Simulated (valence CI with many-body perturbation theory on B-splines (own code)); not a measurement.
Rf LXIII: calculated level list

Level of theory: valence CI with perturbative core correlation (CI+MBPT): six valence electrons over a frozen Dirac-Fock core [Kr], a basis of 7 s, 7 p, 8 d, 6 f, 4 g, 1 h functions for each j, with the one-electron correlation potential Σ1, the two-electron term Σ2, the three-electron term Σ3, Breit, model QED; selected CI, second order for the rest, scaled by the run's own slope (own B-spline code, finite nucleus).

The last digits are not significant, and no measured levels were compared; by estimate large intervals hold to a few tenths of a per cent, small ones and those within an open d or f shell to about a per cent. Among the levels kept, up to 680 cm⁻¹ of a level comes from second order outside the variational space, and about a tenth of that is noise between levels of different J, which matters for small intervals. The list stops below the first excitations out of the core. Only levels of the ground parity were solved; by the run's estimate the other parity begins above the list, which can be wrong where configurations are misplaced.

Levels 1 to 25 of 25, with energies above the lowest level, (4d3/2^4 4d5/2^2) J=4. "Leading %" is the weight of the configuration and term that name the level; weights of strongly mixed levels are sums over their largest components and can fall short, so below about 35 % the name and the second component can differ from the true leading terms, or belong to a minority configuration. In the jj column 3d3/2^4 stands for four electrons in 3d with j = 3/2. Lifetimes count E1, E2, E3, M1 and M2 decay at the calculated energies, and are blank where another channel may lead or the interval is too uncertain; long ones can be off by a factor of two.

| No. | Configuration | Term | J | E (eV) | Leading % | g | Second component | Lifetime | Leading jj |
| --- | --- | --- | --- | --- | --- | --- | --- | --- | --- |
| 1 | 4d6 | 3F | 4 | 0.00 | 42 | 1.209 | 23 % 4d6 5D |  | 4d3/2^4 4d5/2^2 (99 %) |
| 2 | 4d6 | 3P | 2 | 4.92 | 35 | 1.221 | 23 % 4d6 3D | 76.3 s | 4d3/2^4 4d5/2^2 (99 %) |
| 3 | 4d6 | 3P | 0 | 17.58 | 59 |  | 31 % 4d6 1S | 174 ms | 4d3/2^4 4d5/2^2 (98 %) |
| 4 | 4d6 | 5D | 3 | 101.97 | 53 | 1.304 | 30 % 4d6 3F | 73.3 ns | 4d3/2^3 4d5/2^3 (99 %) |
| 5 | 4d6 | 5D | 4 | 102.26 | 46 | 1.187 | 23 % 4d6 3H | 84.5 ns | 4d3/2^3 4d5/2^3 (99 %) |
| 6 | 4d6 | 5D | 1 | 105.08 | 39 | 1.202 | 32 % 4d6 3P | 62.6 ns | 4d3/2^3 4d5/2^3 (99 %) |
| 7 | 4d6 | 3G | 5 | 107.53 | 62 | 1.128 | 37 % 4d6 3H | 385 ns | 4d3/2^3 4d5/2^3 (100 %) |
| 8 | 4d6 | 3H | 6 | 107.91 | 62 | 1.094 | 37 % 4d6 1I | 450 μs | 4d3/2^3 4d5/2^3 (100 %) |
| 9 | 4d6 | 3F | 2 | 111.81 | 46 | 1.009 | 27 % 4d6 3P | 135 ns | 4d3/2^3 4d5/2^3 (99 %) |
| 10 | 4d6 | 3D | 3 | 112.95 | 34 | 1.069 | 24 % 4d6 3G | 237 ns | 4d3/2^3 4d5/2^3 (99 %) |
| 11 | 4d6 | 3P | 0 | 117.56 | 52 |  | 41 % 4d6 1S |  | 4d3/2^3 4d5/2^3 (98 %) |
| 12 | 4d6 | 3P | 1 | 121.58 | 75 | 1.292 | 20 % 4d6 3D | 172 ns | 4d3/2^3 4d5/2^3 (99 %) |
| 13 | 4d6 | 1G | 4 | 122.00 | 50 | 1.051 | 25 % 4d6 3F | 5.72 μs | 4d3/2^3 4d5/2^3 (99 %) |
| 14 | 4d6 | 3F | 3 | 122.53 | 58 | 1.055 | 36 % 4d6 1F | 375 ns | 4d3/2^3 4d5/2^3 (99 %) |
| 15 | 4d6 | 1D | 2 | 122.74 | 31 | 1.117 | 25 % 4d6 3P | 1.13 μs | 4d3/2^3 4d5/2^3 (98 %) |
| 16 | 4d6 | 5D | 2 | 207.31 | 66 | 1.414 | 20 % 4d6 3P | 37.1 ns | 4d3/2^2 4d5/2^4 (99 %) |
| 17 | 4d6 | 5D | 0 | 208.81 | 67 |  | 30 % 4d6 1S | 33.0 ns | 4d3/2^2 4d5/2^4 (99 %) |
| 18 | 4d6 | 3H | 4 | 211.07 | 42 | 1.108 | 33 % 4d6 3F | 48.7 ns | 4d3/2^2 4d5/2^4 (99 %) |
| 19 | 4d6 | 5D | 3 | 212.41 | 38 | 1.201 | 18 % 4d6 3G | 50.2 ns | 4d3/2^2 4d5/2^4 (99 %) |
| 20 | 4d6 | 3H | 5 | 214.07 | 62 | 1.085 | 37 % 4d6 3G | 80.0 ns | 4d3/2^2 4d5/2^4 (100 %) |
| 21 | 4d6 | 1I | 6 | 216.38 | 62 | 1.052 | 37 % 4d6 3H | 143 ns | 4d3/2^2 4d5/2^4 (99 %) |
| 22 | 4d6 | 3F | 3 | 218.18 | 43 | 0.994 | 34 % 4d6 3G | 72.0 ns | 4d3/2^2 4d5/2^4 (99 %) |
| 23 | 4d6 | 3D | 1 | 218.33 | 51 | 0.976 | 37 % 4d6 3P | 58.7 ns | 4d3/2^2 4d5/2^4 (99 %) |
| 24 | 4d6 | 1G | 4 | 220.45 | 47 | 1.036 | 40 % 4d6 3G | 103 ns | 4d3/2^2 4d5/2^4 (99 %) |
| 25 | 4d6 | 3F | 2 | 221.13 | 35 | 1.049 | 30 % 4d6 3P | 90.1 ns | 4d3/2^2 4d5/2^4 (99 %) |

The ionisation energy to 4d5 2D_5/2 of the next ion comes out as 4204.5 eV (NIST: 4203 ± 15 eV (theoretical)). All 25 levels together are meant to be complete up to 226.48 eV.

Run time: the calculation behind this took 19 min (wall time) on one thread of Intel Xeon at 2.3 GHz. The host was shared with other jobs, which can slow a run.
